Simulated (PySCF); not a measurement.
Isomers of C5H14FNSi, mass 135.088 u with the commonest isotopes. The calculation used PBE0/pcSseg-1 in PySCF (dipole) on a GFN2-xTB geometry, gas phase. One conformer each, none proved a minimum here; rigid rotors.

**Question.** Order these by rotational constant C, largest first.
A. `[CH3:1][CH2:2][NH:3][SiH2:4][C@H:5]([CH3:6])[CH2:7][F:8]` with C1–C2–N3–Si4 79°, C2–N3–Si4–C5 168°, N3–Si4–C5–C6 168°, Si4–C5–C7–F8 46°
B. `[CH3:1][NH:2][C:3]([CH3:4])([CH3:5])[CH2:6][SiH2:7][F:8]` with C1–N2–C3–C4 57°, N2–C3–C6–Si7 -48°, C3–C6–Si7–F8 -93°
C. `[CH3:1][NH:2][C:3]([CH3:4])([CH3:5])[SiH2:6][CH2:7][F:8]` with C1–N2–C3–C4 -53°, N2–C3–Si6–C7 44°, C3–Si6–C7–F8 75°

**Answer.** C (1032 MHz), B (929.7 MHz), A (766.9 MHz).

**Question.** Order these by rotational constant A, largest first.
A. `[CH3:1][NH:2][C:3]([CH3:4])([CH3:5])[SiH2:6][CH2:7][F:8]` with C1–N2–C3–C4 -53°, N2–C3–Si6–C7 44°, C3–Si6–C7–F8 75°
B. `[CH3:1][CH2:2][NH:3][SiH2:4][C@H:5]([CH3:6])[CH2:7][F:8]` with C1–C2–N3–Si4 79°, C2–N3–Si4–C5 168°, N3–Si4–C5–C6 168°, Si4–C5–C7–F8 46°
C. `[CH3:1][NH:2][C:3]([CH3:4])([CH3:5])[CH2:6][SiH2:7][F:8]` with C1–N2–C3–C4 57°, N2–C3–C6–Si7 -48°, C3–C6–Si7–F8 -93°

**Answer.** B (2854 MHz), C (2404 MHz), A (2148 MHz).

**Question.** Order these by out-of-plane moment Σ m c² = (Ia + Ib − Ic)/2, largest first.
A. `[CH3:1][NH:2][C:3]([CH3:4])([CH3:5])[CH2:6][SiH2:7][F:8]` with C1–N2–C3–C4 57°, N2–C3–C6–Si7 -48°, C3–C6–Si7–F8 -93°
B. `[CH3:1][NH:2][C:3]([CH3:4])([CH3:5])[SiH2:6][CH2:7][F:8]` with C1–N2–C3–C4 -53°, N2–C3–Si6–C7 44°, C3–Si6–C7–F8 75°
C. `[CH3:1][CH2:2][NH:3][SiH2:4][C@H:5]([CH3:6])[CH2:7][F:8]` with C1–C2–N3–Si4 79°, C2–N3–Si4–C5 168°, N3–Si4–C5–C6 168°, Si4–C5–C7–F8 46°

**Answer.** B (97.12 u·Å²), A (62.29 u·Å²), C (47.83 u·Å²).

```
             SMILES  point group  Ia (u·Å²)  Ib (u·Å²)  Ic (u·Å²)      κ  μa (D)  μb (D)  μc (D)
  CNC(C)(C)[SiH2]CF           C1     235.33     448.50     489.59  -0.83    2.19    0.80    0.64
  CNC(C)(C)C[SiH2]F           C1     210.21     457.93     543.57  -0.76    2.94    0.55    0.53
CCN[SiH2][C@H](C)CF           C1     177.09     577.54     658.98  -0.90    0.03    0.08    1.19
```

Timing: 3 timed runs behind this (PBE0/pcSseg-1 NMR shielding; inputs of 22 atoms) took 44 to 71 s of wall time each, on one thread of Arm Neoverse N1 or Arm Neoverse V1. The hosts were shared with other jobs.
